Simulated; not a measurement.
`C#C[CH](Cl)[SnH3]` + HCl → `[Cl][SnH3]` + `C#CCCl`  (ligand exchange at the Sn–C bond)

Program: an electronic-structure code. Geometries: PBE0-D4/def2-TZVP. ΔE: electronic, gas phase. CCSD(T)/CBS is the MP2 limit (def2-TZVPP, def2-QZVPP) plus CCSD(T) − MP2 in def2-TZVPP, frozen cores. This one scheme is used for every species. DFT in def2-TZVPP. Elements past krypton have def2 core potentials. For Sn outer-core shells are correlated without core-valence functions, which leaves a few kJ/mol of doubt a bond.

```tsv
level	ΔE (kJ/mol)
PBE	-108.9
MP2/CBS(def2)	-102.0
```

**Question.** What does CCSD(T)/CBS give? (Best estimate.)

**Answer.** Computed: -105.3 kJ/mol. The listed levels differ from it by -3.6, 3.3 kJ/mol.

Largest T1 diagnostic among the species: 0.013.

From PBE to PBE0 (25 % exact exchange), in def2-TZVPP and without D4, ΔE moves by −5.4 kJ/mol. In def2-TZVPP, CCSD(T) changes the Hartree–Fock value by +40.5 kJ/mol (the triples alone add +5.2 kJ/mol) and MP2 changes it by +43.8 kJ/mol.

CCSD(T)/CBS has its own doubt, a few kJ/mol and more with outer-core shells, so smaller differences from it don't rank the levels.

Wall times of runs on species here (2 to 7 atoms): CCSD(T)/def2-QZVPP single point, 0.95 s; PBE0-D4/def2-TZVP vibrational analysis (3 runs), 1.5 to 43 s each. They ran on 2 threads of Intel Xeon Platinum 8581C (where recorded). Some hosts were shared with other jobs. The program was a development build.
